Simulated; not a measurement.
Intended: disiloxane (H$_{6}$OSi$_{2}$), singlet, at a GFN2-xTB geometry, CCSD/STO-3G.

Input for the program:
Input:
```yaml
crystal:
  periodic: [false, false, false]
  atoms:
    - {symbol: Si, position_ang: [2.99624690, -0.55681394, 0.17584606]}
    - {symbol: O, position_ang: [-0.00707910, -0.05477137, -0.06024358]}
    - {symbol: Si, position_ang: [-2.99359267, 0.57734015, -0.15322903]}
    - {symbol: H, position_ang: [3.77257629, -1.74593926, -2.19261460]}
    - {symbol: H, position_ang: [4.19976867, 1.90145269, 0.54880468]}
    - {symbol: H, position_ang: [3.35849064, -2.22363603, 2.34836145]}
    - {symbol: H, position_ang: [-4.18339636, -0.89706571, 1.85665168]}
    - {symbol: H, position_ang: [-3.86935036, -0.17902247, -2.66069139]}
    - {symbol: H, position_ang: [-3.25861552, 3.29501474, 0.26479818]}
basis:
  gaussian:
    orbitals: STO-3G
magnetization: {spin_polarized: false}
correlation: {method: ccsd}
```

What the program printed (banner, timings and long lists left out):

```
cycle 257  -14.79062756 eV  change    1.5e-2 eV  update   1.0e-2
cycle 258  -14.86565175 eV  change   -7.5e-2 eV  update   1.0e-2
cycle 259  -14.76146084 eV  change    1.0e-1 eV  update   9.8e-3
cycle 260  -14.73088111 eV  change    3.1e-2 eV  update   1.1e-2
cycle 261  -14.95839109 eV  change   -2.3e-1 eV  update   1.0e-2
cycle 262  -14.40916661 eV  change    5.5e-1 eV  update   1.3e-2
cycle 263  -14.55610344 eV  change   -1.5e-1 eV  update   1.2e-2
cycle 264  -14.41063048 eV  change    1.5e-1 eV  update   1.7e-2
cycle 265  -14.63901096 eV  change   -2.3e-1 eV  update   1.7e-2
cycle 266  -14.82808977 eV  change   -1.9e-1 eV  update   1.6e-2
cycle 267  -15.02129260 eV  change   -1.9e-1 eV  update   1.1e-2
cycle 268  -15.06186602 eV  change   -4.1e-2 eV  update   1.1e-2
cycle 269  -14.84814977 eV  change    2.1e-1 eV  update   2.0e-2
cycle 270  -14.80464395 eV  change    4.4e-2 eV  update   1.1e-2
cycle 271  -14.78474869 eV  change    2.0e-2 eV  update   1.1e-2
cycle 272  -14.72627818 eV  change    5.8e-2 eV  update   1.1e-2
cycle 273  -14.78038824 eV  change   -5.4e-2 eV  update   1.1e-2
cycle 274  -14.81223310 eV  change   -3.2e-2 eV  update   1.1e-2
cycle 275  -14.77468786 eV  change    3.8e-2 eV  update   1.1e-2
cycle 276  -14.64766271 eV  change    1.3e-1 eV  update   1.3e-2
cycle 277  -14.57583063 eV  change    7.2e-2 eV  update   1.3e-2
cycle 278  -14.66667367 eV  change   -9.1e-2 eV  update   1.5e-2
cycle 279  -14.55306534 eV  change    1.1e-1 eV  update   1.3e-2
cycle 280  -14.51294243 eV  change    4.0e-2 eV  update   1.6e-2
cycle 281  -14.71228741 eV  change   -2.0e-1 eV  update   1.5e-2
cycle 282  -14.61935119 eV  change    9.3e-2 eV  update   1.4e-2
cycle 283  -14.52555184 eV  change    9.4e-2 eV  update   1.3e-2
cycle 284  -14.29259729 eV  change    2.3e-1 eV  update   1.9e-2
cycle 285  -14.40248935 eV  change   -1.1e-1 eV  update   3.4e-2
cycle 286  -14.50812601 eV  change   -1.1e-1 eV  update   3.2e-2
cycle 287  -14.60981670 eV  change   -1.0e-1 eV  update   3.1e-2
cycle 288  -16.09599410 eV  change    -1.5e0 eV  update   2.9e-2
cycle 289  -16.36863349 eV  change   -2.7e-1 eV  update   1.5e-2
cycle 290  -16.47702608 eV  change   -1.1e-1 eV  update   1.4e-2
cycle 291  -16.19285161 eV  change    2.8e-1 eV  update   1.4e-2
cycle 292  -17.29536517 eV  change    -1.1e0 eV  update   1.4e-2
cycle 293  -15.42959264 eV  change     1.9e0 eV  update   1.6e-2
cycle 294  -15.84232708 eV  change   -4.1e-1 eV  update   1.4e-2
[...]
Error: not converged in 300 cycles: update norm 1.478e-2, energy change -5.981e-1 eV, smallest ratio of the change in the update to the step in singles and doubles: 8.2e-3
```

Task: What went wrong, and how is it mended?

Result: Coordinates in bohr were typed under position_ang. The run stops with an error: `Error: not converged in 300 cycles: update norm 1.478e-2, energy change -5.981e-1 eV, smallest ratio of the change in the update to the step in singles and doubles: 8.2e-3`. Mend: convert them to ångström.
Input:
```diff
   atoms:
-    - {symbol: Si, position_ang: [2.99624690, -0.55681394, 0.17584606]}
-    - {symbol: O, position_ang: [-0.00707910, -0.05477137, -0.06024358]}
-    - {symbol: Si, position_ang: [-2.99359267, 0.57734015, -0.15322903]}
-    - {symbol: H, position_ang: [3.77257629, -1.74593926, -2.19261460]}
-    - {symbol: H, position_ang: [4.19976867, 1.90145269, 0.54880468]}
-    - {symbol: H, position_ang: [3.35849064, -2.22363603, 2.34836145]}
-    - {symbol: H, position_ang: [-4.18339636, -0.89706571, 1.85665168]}
-    - {symbol: H, position_ang: [-3.86935036, -0.17902247, -2.66069139]}
-    - {symbol: H, position_ang: [-3.25861552, 3.29501474, 0.26479818]}
+    - {symbol: Si, position_ang: [1.58554558, -0.29465325, 0.09305373]}
+    - {symbol: O, position_ang: [-0.00374610, -0.02898376, -0.03187953]}
+    - {symbol: Si, position_ang: [-1.58414102, 0.30551525, -0.08108531]}
+    - {symbol: H, position_ang: [1.99636140, -0.92391127, -1.16028168]}
+    - {symbol: H, position_ang: [2.22242187, 1.00620543, 0.29041493]}
+    - {symbol: H, position_ang: [1.77723671, -1.17669751, 1.24269936]}
+    - {symbol: H, position_ang: [-2.21375802, -0.47470673, 0.98249776]}
+    - {symbol: H, position_ang: [-2.04757203, -0.09473461, -1.40797725]}
+    - {symbol: H, position_ang: [-1.72438507, 1.74364671, 0.14012516]}
 basis:
```
The mended run converges to -648.70557 Eh.
